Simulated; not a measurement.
def2 core potentials replace the inner electrons of In.

Cartesian coordinates (Å):
```xyz
66

In    -0.7384     1.9083    -0.8342
N     -1.8415     0.6256     0.5652
N      0.6511     0.6511    -1.8425
N      0.6737     3.1563     0.5639
In    -3.2721    -0.6622    -0.7638
In    -0.6784    -0.6784    -3.2357
In    -0.7008    -0.7008     1.7348
In     1.9083    -0.7384    -0.8342
In     1.8460     1.8459    -3.2416
In     1.8627     1.8627     1.7329
In     1.8082     4.4832    -0.7344
N     -1.8841    -1.8841    -1.8323
N      0.6256    -1.8415     0.5652
N      0.6316     0.6316     3.0729
N      3.1563     0.6737     0.5638
N      3.1429     3.1429    -1.7312
In    -0.6622    -3.2720    -0.7638
In     4.4832     1.8082    -0.7344
N     -4.3093    -1.9344     0.6821
N     -1.8592    -1.8591     3.1494
N      3.1163     3.1163     3.1481
N      3.1837     5.5798     0.8026
In    -3.1848    -3.1848    -3.1922
In    -3.3112    -3.3111     1.9842
In     4.5270     4.5269     2.1677
N     -1.9344    -4.3093     0.6821
N      5.5799     3.1837     0.8026
In    -5.8180    -3.1899    -0.5219
N     -4.3494    -4.3493    -1.6861
In    -3.1900    -5.8180    -0.5219
H     -1.6840     3.1836    -1.5354
H     -2.4722     1.2046     1.1444
H      0.0401     3.7199     1.1548
H     -4.2713     0.5752    -1.4673
H      0.5416    -1.6911    -3.9785
H     -1.6911     0.5416    -3.9785
H      3.1836    -1.6840    -1.5354
H      3.1368     0.8985    -3.9416
H      0.8985     3.1368    -3.9416
H      1.0167     5.8221    -1.4937
H      1.2046    -2.4722     1.1443
H      0.0427     1.2060     3.6947
H      1.2060     0.0427     3.6947
H      3.7199     0.0401     1.1548
H      3.6952     3.6952    -2.4092
H      0.5752    -4.2713    -1.4673
H      5.8221     1.0166    -1.4937
H     -4.9318    -1.3299     1.2446
H     -2.4346    -1.2732     3.7721
H     -1.2732    -2.4346     3.7721
H      2.4955     3.6482     3.7779
H      3.6482     2.4955     3.7779
H      2.5707     6.2114     1.3423
H      3.7482     6.2280     0.2298
H     -2.0653    -4.2830    -3.9761
H     -4.2830    -2.0652    -3.9761
H     -4.0784    -4.0784     3.3413
H      5.4573     5.4573     3.3013
H     -1.3300    -4.9318     1.2446
H      6.2114     2.5706     1.3423
H      6.2281     3.7481     0.2298
H     -6.6640    -2.0326    -1.5273
H     -6.5523    -4.1996     0.7162
H     -4.9430    -4.9430    -2.2949
H     -2.0327    -6.6640    -1.5273
H     -4.1997    -6.5523     0.7162
```
Charge 0, spin multiplicity 1.

Question: What total energy, vertical ionisation energy (Delta-SCF) and LUMO does PBE-D3(BJ)/def2-SVP give?

Answer: 
The total energy is -3693.8027 Ha, the vertical ionisation energy (Delta-SCF) comes out as 6.40 eV and the LUMO is -3.16 eV.
